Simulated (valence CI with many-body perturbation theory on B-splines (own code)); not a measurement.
## Bh XCV: key properties

Calculated by valence CI with perturbative core correlation (CI+MBPT): three valence electrons over a frozen Dirac-Fock core [Ne], a basis of 11 s, 11 p, 10 d, 8 f, 5 g, 2 h functions for each j, with the one-electron correlation potential Σ1, the two-electron term Σ2, the three-electron term Σ3, Breit, model QED; selected CI, second order for the rest, scaled by the run's own slope (own B-spline code, finite nucleus).

No measured spectrum was set against this ion. As an estimate, large intervals hold to a few tenths of a per cent, small ones and those within an open d or f shell to about a per cent.

Levels are named by their leading jj configuration (3d3/2^4 stands for four electrons in 3d with j = 3/2), which in mixed levels can hold well under half, so a name can repeat and another be missing.

Rates and lifetimes use the calculated energies. Strong lines usually hold to 10 to 20 %, long lifetimes can be off by a factor of two.

Q: What is the ground level?

A: (3s^2 3p1/2) J=1/2, composition 100 % 3s2 3p 2P°, g = 0.619.

Q: Where does the other parity begin?

A: At (3s 3p1/2^2) J=1/2, 312.7 eV.

Q: Among levels below 9680.6 eV, which E1 lines absorb most strongly from the ground level?

A: to (3s^2 3d3/2) J=3/2 at 0.4545 nm, f = 1.04; to (3s 3p1/2 3p3/2) J=1/2 at 0.4631 nm, f = 0.367; to (3s 3p1/2 4p1/2) J=3/2 at 0.1485 nm, f = 0.188.

Q: Name the longest-lived excited levels whose lifetime is computed, and their main decay.

A: (3s 3p1/2 3p3/2) J=5/2 at 2628.2 eV lives 20.7 ps, mostly by E1 to (3s^2 3p3/2) J=3/2; (3s 3p3/2 3d5/2) J=9/2 at 5717.5 eV lives 16.3 ps, mostly by M1 to (3s 3p1/2 3d5/2) J=7/2.

Q: What is the ionisation energy?

A: 17265 eV; NIST lists 17300 ± 400 eV (theoretical).

Q: How well does LS coupling describe the low levels?

A: Among the lowest 20 levels the leading LS term, summed over configurations, holds 60 % on average. For single configurations the figures are 56 % in LS and 92 % in jj coupling. Terms mix most in the J = 5/2 level at 3780.4 eV, where the leading one holds 37 %.

Time and hardware: the run behind this needed 82 s of wall time on one thread of Arm Neoverse V1. The host was shared with other jobs, which can slow a run.
